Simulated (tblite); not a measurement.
A geometry optimisation, step by step.

Compound: C6H6BrPS.
SMILES with atom numbers: `[CH3:1][S:2][c:3]1[cH:4][cH:5][cH:6][p:7][c:8]1[Br:9]` (hydrogens: H10, H11, H12 on C1; H13 on C4; H14 on C5; H15 on C6)

Computed with GFN2-xTB (tblite), gas phase: L-BFGS steps from a force-field or distance-geometry start until the largest atomic force falls under 0.01 eV/Å. 12 of its 85 geometries are shown.

Step 0: E = -698.9100 eV, largest atomic force 2.813 eV/Å
```
atom  x, y, z in Å  |  force x, y, z in eV/Å
C1     -2.828   -0.351    0.361   -0.860  -0.093   1.371
S2     -1.722   -0.232   -1.071   -0.402  -0.401  -0.662
C3     -0.025    0.138   -0.525   -2.533   1.213  -0.153
C4      0.803   -0.885   -0.254   -0.478  -2.568   0.052
C5      2.093   -0.809    0.174    1.958  -1.090   0.457
C6      2.794    0.349    0.372   -1.398   0.550  -0.411
P7      1.917    1.838    0.067    1.504   1.936   0.420
C8      0.295    1.480   -0.440    0.983  -1.032   0.268
Br9    -0.885    2.889   -0.841    0.012   0.041   0.041
H10    -3.916   -0.417    0.064    1.377   0.073  -0.300
H11    -2.632   -1.260    0.986    0.121   0.793  -0.577
H12    -2.755    0.564    0.986    0.176  -0.555  -0.332
H13     0.383   -1.905   -0.353    0.180   0.683  -0.015
H14     2.649   -1.742    0.354   -0.430   0.229  -0.092
H15     3.822    0.350    0.706   -0.209   0.221  -0.066
```

Step 8: E = -699.5058 eV, largest atomic force 0.232 eV/Å
```
atom  x, y, z in Å  |  force x, y, z in eV/Å
C1     -2.810   -0.339    0.390    0.069   0.011   0.018
S2     -1.744   -0.256   -1.091    0.036   0.084  -0.068
C3     -0.086    0.120   -0.476   -0.097  -0.132  -0.017
C4      0.750   -0.958   -0.229    0.013  -0.003   0.015
C5      2.071   -0.820    0.163   -0.053  -0.032   0.053
C6      2.694    0.395    0.343    0.010   0.011   0.023
P7      1.972    1.944    0.077   -0.059   0.025   0.002
C8      0.372    1.423   -0.393   -0.103  -0.076   0.044
Br9    -0.815    2.845   -0.809   -0.152   0.174  -0.017
H10    -3.823   -0.410   -0.004    0.152   0.026   0.035
H11    -2.581   -1.228    0.975    0.067   0.063  -0.032
H12    -2.710    0.561    0.991    0.052  -0.016  -0.069
H13     0.349   -1.950   -0.367   -0.062  -0.030   0.027
H14     2.633   -1.723    0.344    0.095  -0.089   0.011
H15     3.725    0.404    0.671    0.032  -0.016  -0.023
```

Step 15: E = -699.5317 eV, largest atomic force 0.206 eV/Å
```
atom  x, y, z in Å  |  force x, y, z in eV/Å
C1     -2.758   -0.325    0.377   -0.090  -0.002   0.061
S2     -1.747   -0.240   -1.131    0.201  -0.020   0.039
C3     -0.102    0.104   -0.474   -0.062  -0.064  -0.094
C4      0.733   -0.977   -0.210   -0.027   0.080  -0.032
C5      2.056   -0.836    0.182   -0.103   0.014  -0.025
C6      2.667    0.389    0.347    0.007   0.003  -0.017
P7      1.930    1.935    0.086    0.043   0.033   0.090
C8      0.329    1.414   -0.369    0.027  -0.061  -0.022
Br9    -0.848    2.860   -0.793   -0.060  -0.064   0.024
H10    -3.773   -0.402   -0.005    0.001  -0.006   0.117
H11    -2.512   -1.209    0.965    0.057   0.102  -0.087
H12    -2.656    0.581    0.971    0.062  -0.056  -0.099
H13     0.324   -1.968   -0.351    0.008   0.051   0.026
H14     2.647   -1.728    0.347   -0.080  -0.004   0.018
H15     3.707    0.410    0.645    0.016  -0.006   0.000
```

Step 23: E = -699.5529 eV, largest atomic force 0.064 eV/Å
```
atom  x, y, z in Å  |  force x, y, z in eV/Å
C1     -2.707   -0.307    0.353   -0.003  -0.007   0.041
S2     -1.736   -0.256   -1.183    0.012  -0.006   0.003
C3     -0.112    0.097   -0.501   -0.031  -0.007  -0.056
C4      0.711   -0.982   -0.209   -0.016   0.031  -0.020
C5      2.030   -0.837    0.191   -0.021  -0.013  -0.025
C6      2.646    0.387    0.346   -0.011  -0.014   0.012
P7      1.893    1.935    0.141    0.004  -0.012  -0.014
C8      0.306    1.407   -0.359   -0.013  -0.013  -0.003
Br9    -0.911    2.828   -0.758    0.015   0.001   0.016
H10    -3.745   -0.399    0.050    0.028  -0.006   0.004
H11    -2.406   -1.172    0.938   -0.007   0.010   0.035
H12    -2.565    0.611    0.915    0.011   0.010  -0.027
H13     0.296   -1.972   -0.325    0.024   0.018  -0.030
H14     2.605   -1.736    0.364    0.021   0.003   0.026
H15     3.692    0.404    0.623   -0.016   0.006   0.039
```

Step 31: E = -699.5591 eV, largest atomic force 0.075 eV/Å
```
atom  x, y, z in Å  |  force x, y, z in eV/Å
C1     -2.681   -0.302    0.362   -0.018   0.017   0.039
S2     -1.747   -0.283   -1.195    0.053  -0.001  -0.053
C3     -0.116    0.090   -0.542   -0.004   0.010   0.010
C4      0.711   -0.983   -0.249   -0.015  -0.009   0.031
C5      2.017   -0.839    0.188    0.012  -0.015  -0.033
C6      2.629    0.384    0.357   -0.009   0.015   0.044
P7      1.877    1.928    0.142   -0.006   0.036  -0.020
C8      0.296    1.399   -0.376   -0.044   0.047  -0.014
Br9    -0.925    2.833   -0.730    0.011  -0.060  -0.015
H10    -3.723   -0.409    0.079   -0.002   0.013   0.031
H11    -2.370   -1.143    0.977    0.028   0.003  -0.020
H12    -2.525    0.637    0.883   -0.043   0.028   0.032
H13     0.300   -1.973   -0.369    0.007  -0.047  -0.053
H14     2.589   -1.734    0.389    0.009  -0.040  -0.005
H15     3.664    0.402    0.670    0.021   0.004   0.027
```

Step 38: E = -699.5646 eV, largest atomic force 0.066 eV/Å
```
atom  x, y, z in Å  |  force x, y, z in eV/Å
C1     -2.657   -0.281    0.374   -0.027   0.001   0.025
S2     -1.749   -0.300   -1.202   -0.047   0.038  -0.011
C3     -0.116    0.080   -0.567    0.000   0.006   0.024
C4      0.715   -0.993   -0.281    0.032  -0.012  -0.056
C5      2.011   -0.847    0.184   -0.004   0.005   0.041
C6      2.606    0.380    0.387    0.015   0.004  -0.029
P7      1.861    1.924    0.134   -0.010  -0.005   0.043
C8      0.284    1.391   -0.393   -0.024   0.021   0.006
Br9    -0.952    2.816   -0.729    0.024  -0.047  -0.035
H10    -3.704   -0.411    0.124   -0.012  -0.021  -0.023
H11    -2.315   -1.103    0.998    0.011   0.013   0.021
H12    -2.517    0.673    0.873    0.027   0.012  -0.005
H13     0.319   -1.983   -0.448    0.003  -0.021   0.012
H14     2.578   -1.744    0.399    0.012   0.017  -0.026
H15     3.631    0.406    0.734   -0.002  -0.012   0.014
```

Step 46: E = -699.5679 eV, largest atomic force 0.056 eV/Å
```
atom  x, y, z in Å  |  force x, y, z in eV/Å
C1     -2.651   -0.267    0.386    0.016  -0.001   0.004
S2     -1.760   -0.291   -1.202   -0.018  -0.053   0.000
C3     -0.118    0.070   -0.579    0.009   0.011   0.018
C4      0.720   -1.002   -0.307    0.024   0.002  -0.011
C5      2.010   -0.848    0.175   -0.002  -0.003   0.030
C6      2.595    0.380    0.404   -0.007  -0.012  -0.005
P7      1.844    1.922    0.158   -0.002  -0.026   0.034
C8      0.278    1.381   -0.394   -0.010   0.021  -0.020
Br9    -0.960    2.795   -0.759    0.026   0.009  -0.005
H10    -3.698   -0.422    0.146    0.027   0.013   0.013
H11    -2.285   -1.071    1.018   -0.003  -0.003  -0.005
H12    -2.513    0.696    0.869   -0.031   0.009  -0.013
H13     0.337   -1.995   -0.487   -0.008   0.014   0.010
H14     2.583   -1.742    0.386    0.002   0.011  -0.039
H15     3.613    0.403    0.773   -0.023   0.008  -0.010
```

Step 53: E = -699.5706 eV, largest atomic force 0.031 eV/Å
```
atom  x, y, z in Å  |  force x, y, z in eV/Å
C1     -2.636   -0.253    0.397   -0.005  -0.004  -0.011
S2     -1.765   -0.313   -1.201   -0.023  -0.006   0.004
C3     -0.120    0.062   -0.594    0.014  -0.003   0.016
C4      0.724   -1.008   -0.330    0.012  -0.011   0.024
C5      2.009   -0.853    0.163    0.018   0.006  -0.012
C6      2.577    0.376    0.427    0.005  -0.006   0.012
P7      1.813    1.916    0.207    0.022  -0.019  -0.012
C8      0.269    1.374   -0.401   -0.006  -0.002   0.016
Br9    -0.956    2.789   -0.796   -0.009   0.006  -0.001
H10    -3.683   -0.430    0.175   -0.011  -0.012  -0.010
H11    -2.251   -1.035    1.045    0.001   0.016   0.012
H12    -2.517    0.726    0.852    0.018  -0.001  -0.018
H13     0.347   -2.002   -0.518   -0.013   0.013  -0.006
H14     2.595   -1.743    0.351   -0.017   0.010  -0.022
H15     3.590    0.401    0.808   -0.006   0.014   0.006
```

Step 61: E = -699.5713 eV, largest atomic force 0.016 eV/Å
```
atom  x, y, z in Å  |  force x, y, z in eV/Å
C1     -2.636   -0.251    0.397   -0.003   0.003   0.004
S2     -1.765   -0.322   -1.199   -0.003  -0.002   0.004
C3     -0.122    0.060   -0.589    0.010  -0.004  -0.005
C4      0.725   -1.008   -0.331    0.007  -0.006   0.005
C5      2.012   -0.854    0.158    0.005   0.002   0.002
C6      2.575    0.374    0.434   -0.002   0.002  -0.003
P7      1.810    1.913    0.214    0.003   0.000   0.000
C8      0.266    1.373   -0.397   -0.001  -0.002   0.004
Br9    -0.956    2.788   -0.804   -0.005   0.001   0.009
H10    -3.683   -0.436    0.180   -0.005  -0.001  -0.008
H11    -2.247   -1.021    1.056    0.004   0.000   0.002
H12    -2.517    0.734    0.839   -0.008   0.012  -0.006
H13     0.346   -2.000   -0.525    0.003  -0.001   0.001
H14     2.599   -1.746    0.333    0.001   0.005  -0.001
H15     3.586    0.404    0.820   -0.005  -0.008  -0.006
```

Step 69: E = -699.5721 eV, largest atomic force 0.037 eV/Å
```
atom  x, y, z in Å  |  force x, y, z in eV/Å
C1     -2.641   -0.235    0.397    0.013   0.007  -0.027
S2     -1.762   -0.341   -1.192    0.023   0.006  -0.020
C3     -0.119    0.051   -0.587   -0.024  -0.017   0.000
C4      0.734   -1.015   -0.339   -0.014   0.010  -0.007
C5      2.020   -0.856    0.148   -0.001  -0.014   0.001
C6      2.574    0.372    0.439    0.010   0.007  -0.015
P7      1.802    1.908    0.228   -0.015   0.012   0.007
C8      0.260    1.365   -0.387    0.014  -0.032   0.006
Br9    -0.971    2.774   -0.787    0.007   0.004   0.005
H10    -3.681   -0.448    0.180   -0.029  -0.010   0.001
H11    -2.237   -0.977    1.079   -0.003  -0.005   0.026
H12    -2.543    0.765    0.805   -0.008   0.019   0.020
H13     0.360   -2.009   -0.537    0.004   0.013  -0.006
H14     2.617   -1.742    0.311    0.005  -0.033   0.012
H15     3.583    0.396    0.828    0.016   0.033  -0.002
```

Step 76: E = -699.5738 eV, largest atomic force 0.036 eV/Å
```
atom  x, y, z in Å  |  force x, y, z in eV/Å
C1     -2.670   -0.214    0.385    0.000  -0.001   0.007
S2     -1.752   -0.364   -1.180    0.004   0.003   0.033
C3     -0.114    0.034   -0.566   -0.009   0.005   0.003
C4      0.752   -1.026   -0.332   -0.014   0.005  -0.011
C5      2.045   -0.860    0.136   -0.009  -0.004  -0.007
C6      2.594    0.371    0.424   -0.004   0.000   0.013
P7      1.802    1.901    0.243   -0.004   0.009   0.002
C8      0.259    1.349   -0.360    0.002   0.004   0.009
Br9    -0.981    2.756   -0.737    0.000   0.007  -0.005
H10    -3.698   -0.471    0.151    0.010   0.004   0.010
H11    -2.262   -0.915    1.110   -0.009   0.011  -0.016
H12    -2.618    0.804    0.759    0.004  -0.022  -0.028
H13     0.381   -2.019   -0.531    0.011  -0.014  -0.009
H14     2.649   -1.745    0.284    0.001  -0.010   0.012
H15     3.608    0.407    0.800    0.017   0.004  -0.012
```

Step 84: E = -699.5743 eV, largest atomic force 0.009 eV/Å
```
atom  x, y, z in Å  |  force x, y, z in eV/Å
C1     -2.679   -0.204    0.383    0.000   0.002   0.000
S2     -1.748   -0.380   -1.171   -0.001  -0.005   0.001
C3     -0.113    0.026   -0.558   -0.001   0.002  -0.005
C4      0.760   -1.030   -0.336   -0.006  -0.001   0.006
C5      2.053   -0.862    0.130   -0.004   0.001   0.004
C6      2.597    0.370    0.425    0.005   0.001  -0.005
P7      1.798    1.897    0.256    0.000   0.000   0.002
C8      0.256    1.341   -0.345   -0.001   0.001   0.003
Br9    -0.986    2.749   -0.721   -0.001  -0.001  -0.002
H10    -3.702   -0.481    0.149    0.003  -0.002   0.000
H11    -2.266   -0.879    1.127   -0.003   0.004  -0.003
H12    -2.644    0.825    0.727    0.001  -0.002   0.003
H13     0.396   -2.026   -0.542   -0.001  -0.001  -0.006
H14     2.660   -1.746    0.272    0.003   0.003   0.000
H15     3.615    0.409    0.790    0.005  -0.003   0.003
```

Task: Summarise the path.

Result: The energy falls by 64.10 kJ/mol from step 0 to step 84; nine tenths of that is first reached at step 9. It falls at every step. The largest force goes from 2.813 to 0.009 eV/Å. Among the bonds C3–C4 changes most (a near tie, within 0.001 Å, with another), from 1.343 to 1.388 Å; the atoms move by 0.247 Å rms after alignment.

Task: Follow the three bonds and two angles with the largest change from start to end.

Result: 
```
step  E above end (kJ/mol)  largest force (eV/Å)  C3–C4 (Å)  C1–H10 (Å)  C1–H11 (Å)  C1–S2–C3 (°)  C6–P7–C8 (°)
   0                 64.10                 2.813      1.343       1.129       1.121         110.2         110.1
   4                 13.25                 0.467      1.391       1.083       1.081         106.3         100.9
   7                  7.24                 0.314      1.388       1.093       1.091         105.5          99.0
  11                  5.39                 0.253      1.387       1.084       1.083         104.7          99.0
  15                  4.11                 0.206      1.392       1.087       1.090         102.3          99.4
  18                  2.91                 0.137      1.390       1.086       1.086         100.9          99.5
  22                  2.11                 0.051      1.387       1.085       1.086          99.8          99.1
  26                  1.88                 0.075      1.388       1.085       1.087          99.3          99.2
  29                  1.66                 0.088      1.386       1.084       1.086          99.2          99.2
  33                  1.32                 0.061      1.388       1.086       1.087          99.0          99.3
  37                  1.01                 0.095      1.387       1.085       1.086          98.5          99.3
  40                  0.83                 0.060      1.387       1.084       1.086          98.2          99.3
  44                  0.69                 0.047      1.387       1.085       1.087          98.2          99.2
  47                  0.58                 0.053      1.387       1.085       1.087          98.2          99.1
  51                  0.40                 0.039      1.388       1.084       1.086          97.7          99.1
  55                  0.32                 0.032      1.387       1.085       1.087          97.9          99.2
  58                  0.30                 0.019      1.387       1.085       1.086          97.7          99.3
  62                  0.29                 0.016      1.387       1.085       1.087          97.6          99.2
  66                  0.27                 0.031      1.387       1.085       1.087          97.7          99.2
  69                  0.22                 0.037      1.388       1.084       1.086          97.8          99.2
  73                  0.10                 0.040      1.387       1.085       1.086          98.4          99.2
  77                  0.03                 0.025      1.388       1.085       1.086          98.6          99.3
  80                  0.01                 0.016      1.388       1.085       1.086          98.8          99.3
  84                  0.00                 0.009      1.388       1.085       1.086          98.8          99.3
```

The cost below is that of the whole relaxation. On Arm Neoverse V1, one thread, shared host with 64 logical CPUs at a one-minute load of 23, this took 0.79 s of wall time.
